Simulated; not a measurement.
Results of a calculation; reference values are marked as such.
The palladium ion Pd11+, 35 electrons, occupied as [Ar] 3d10 4s2 4p5. Level of theory: Dirac Kohn-Sham, LDA (Slater exchange, Perdew-Zunger correlation), spin-unpolarised, spherical densities, point nucleus; open shells are shared between the two j in proportion to 2j + 1 (a radial shooting solver on a logarithmic mesh with Libxc functionals).

Spin-orbit splittings of the eigenvalues, e(l+1/2) - e(l-1/2), with zeta = 2 splitting/(2l+1) and mean radii in bohr:

shell,occ.,splitting (eV),zeta (eV),<r> j=l-1/2,<r> j=l+1/2
2p,6,159.2,106.1,0.1172,0.1221
3p,6,28.06,18.71,0.3698,0.3805
3d,10,5.646,2.258,0.3524,0.3558
4p,5,5.956,3.971,0.9065,0.9260
4d,0,1.036,0.4146,1.005,1.011

Run time: the calculation behind this needed 0.16 s on one thread (processor not recorded).
